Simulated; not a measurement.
Reactions of CH6F2GeSi (`[CH3][Ge]([F])([F])[SiH3]`).

Gas-phase electronic energies from the program, PBE0-D4/def2-TZVP geometries. CCSD(T)/CBS adds triple-zeta CCSD(T) − MP2 to the extrapolated MP2 energy (def2 sets, frozen cores). This one scheme is used for every species. Functionals use def2-TZVPP. B3LYP here is the variant with VWN-RPA as its local correlation; programs differ in this. Open shells (•) are unrestricted, without spin–orbit coupling. def2 core potentials past Kr. For Ge, In outer-core shells are correlated without core-valence functions, which leaves a few kJ/mol of doubt a bond. Scalar relativity is left out up to krypton. One conformer a species, not always the lowest.

```tsv
reaction	CCSD(T)/CBS(def2) (kJ/mol)
`[CH3][Ge]([F])([F])[SiH3]` + HCl → `[CH3][Ge]([F])([F])[Cl]` + SiH₄	-65
`[CH3][Ge]([F])([F])[SiH3]` + CH₃SH → `C[S][Ge]([CH3])([F])[F]` + SiH₄	-40
`[CH3][Ge]([F])([F])[SiH3]` + H₂ → `[CH3][GeH]([F])[SiH3]` + H–F	58
`[CH3][Ge]([F])([F])[SiH3]` + H–F → `[F][Ge]([F])([F])[SiH3]` + CH₄	?
`[CH3][Ge]([F])([F])[SiH3]` + H₂O → `[CH3][Ge]([OH])([F])[F]` + SiH₄	-38
`[CH3][Ge]([F])([F])[SiH3]` + NH₃ → `[CH3][Ge]([NH2])([F])[F]` + SiH₄	-14
`[CH3][Ge]([F])([F])[SiH3]` + HCl → `[F][Ge]([F])([SiH3])[Cl]` + CH₄	?
`[CH3][Ge]([F])([F])[SiH3]` → `[CH3][Ge]([F])[F]`• + `[SiH3]`•	327
`[CH3][Ge]([F])([F])[SiH3]` + `[OH][In]([Cl])[O][SiH3]` → `[SiH3][O][In]([Cl])[O][SiH3]` + `[CH3][GeH]([F])[F]`	-87
`[CH3][Ge]([F])([F])[SiH3]` + `[OH][GeH2][SH]` → `[SiH3][O][GeH2][SH]` + `[CH3][GeH]([F])[F]`	?
```

(1) Fill in the missing values. (Best estimate.)

Largest T1 diagnostic: 0.015, for `[OH][In]([Cl])[O][SiH3]`.

Results:

(1) Computed: `[CH3][Ge]([F])([F])[SiH3]` + H–F → `[F][Ge]([F])([F])[SiH3]` + CH₄: -72.3 kJ/mol; `[CH3][Ge]([F])([F])[SiH3]` + HCl → `[F][Ge]([F])([SiH3])[Cl]` + CH₄: -81.0 kJ/mol; `[CH3][Ge]([F])([F])[SiH3]` + `[OH][GeH2][SH]` → `[SiH3][O][GeH2][SH]` + `[CH3][GeH]([F])[F]`: -86.5 kJ/mol.

Wall-clock times of runs on species here (2 to 12 atoms): PBE0-D4/def2-TZVPP single point (23 runs), 0.05 to 18 s each on 2 to 4 threads, plus one NVIDIA H100 GPU for one of the runs; PBE0-D4/def2-TZVP vibrational analysis (20 runs), 0.15 s to 4.5 min each on 2 to 4 threads, plus one NVIDIA H100 GPU for one of the runs. They ran on various AMD EPYC, Arm Neoverse and Intel Xeon processors (where recorded). Some hosts and some GPUs were shared with other jobs. The program was a development build.
